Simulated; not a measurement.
`C[O][Ge]([CH3])([OH])[Cl]` + `CC(N)N` → `CNC(C)N` + `[CH3][Ge]([OH])([OH])[Cl]`  (substitution at a C–O bond)

Gas-phase electronic energies from the program, PBE0-D4/def2-TZVP geometries. CCSD(T)/CBS is the MP2 limit (def2-TZVPP, def2-QZVPP) plus CCSD(T) − MP2 in def2-TZVPP, frozen cores. Functionals use def2-TZVPP. B3LYP here is the variant with VWN-RPA as its local correlation; programs differ in this. For Ge outer-core shells are correlated without core-valence functions, which leaves a few kJ/mol of doubt a bond. Scalar relativity is left out up to krypton. Each species was taken in one conformer, which may not be the lowest.

`C[O][Ge]([CH3])([OH])[Cl]`:

Cartesian coordinates in Å:
```
C -0.205 0.409 -2.162
O 0.035 -0.485 -1.096
Ge -0.097 0.058 0.570
C 0.391 -1.396 1.721
O 0.922 1.479 0.828
Cl -2.126 0.742 0.886
H 0.466 1.274 -2.124
H -1.241 0.765 -2.164
H -0.023 -0.130 -3.093
H 1.449 -1.618 1.579
H -0.202 -2.274 1.467
H 0.213 -1.120 2.759
H 0.418 2.296 0.830
```

`CC(N)N`:

Cartesian coordinates in Å:
```
C 0.028 -1.143 0.504
C -0.195 0.316 0.136
N -0.829 0.532 -1.150
N 1.088 0.988 0.072
H 0.494 -1.242 1.489
H -0.921 -1.682 0.529
H 0.684 -1.614 -0.233
H -0.874 0.759 0.886
H -0.263 0.101 -1.875
H -1.746 0.104 -1.174
H 0.948 1.969 -0.133
H 1.585 0.912 0.950
```

`CNC(C)N`:

Z-matrix (Å, degrees):
```
C
N 1 1.448
H 1 1.092 2 109.6
H 1 1.090 2 109.0 3 -118.5
H 1 1.103 2 113.6 3 121.4
C 2 1.445 1 114.2 3 179.2
H 2 1.011 1 110.5 3 -56.8
N 6 1.452 2 107.6 1 -69.2
C 6 1.521 2 109.0 1 166.1
H 6 1.107 2 111.5 1 46.3
H 8 1.012 6 110.7 2 174.6
H 8 1.014 6 109.4 2 -66.2
H 9 1.095 6 111.7 2 -62.3
H 9 1.094 6 109.9 2 57.9
H 9 1.092 6 110.5 2 177.7
```

`[CH3][Ge]([OH])([OH])[Cl]`:

```xyz
10

C     0.798    1.216   -0.462
Ge   -0.146   -0.379    0.037
O     0.758   -1.173    1.319
O    -1.792   -0.093    0.612
Cl   -0.363   -1.731   -1.640
H     1.824    0.961   -0.726
H     0.800    1.905    0.383
H     0.307    1.684   -1.314
H     0.263   -1.879    1.742
H    -2.449   -0.511    0.050
```

```json
{"level": "B3LYP-D4", "ΔE (eV)": "-0.21"}
{"level": "B2PLYP", "ΔE (eV)": "-0.23"}
```

(1) What does CCSD(T)/CBS give? (An estimate is asked.)

Largest T1 diagnostic among the species: 0.011.

## Answers

(1) The calculation gave: -0.25 eV. The listed levels differ from it by 0.04, 0.02 eV.

In def2-TZVPP, CCSD(T) changes the Hartree–Fock value by −0.06 eV (the triples alone add −0.00 eV) and MP2 changes it by −0.10 eV.

CCSD(T)/CBS has its own doubt, a few kJ/mol and more with outer-core shells, so smaller differences from it don't rank the levels.

Wall times of runs on species here (10 to 15 atoms): PBE0-D4/def2-TZVPP single point (4 runs), 3.4 to 7.5 s each on 2 to 4 threads, plus one NVIDIA H100 GPU for one of the runs; MP2/def2-QZVPP single point (4 runs), 6 to 49 s each on 2 to 4 threads, plus one NVIDIA H100 GPU for one of the runs; PBE0-D4/def2-TZVP relaxation (4 runs), 26 to 51 s each on 2 to 4 threads, plus one NVIDIA H100 GPU for one of the runs; CCSD(T)/def2-TZVPP single point (4 runs), 9 s to 10 min each on 2 to 4 threads, plus one NVIDIA H100 GPU for one of the runs. They ran on various AMD EPYC and Intel Xeon processors (where recorded). Some hosts and some GPUs were shared, and the program was a development build.
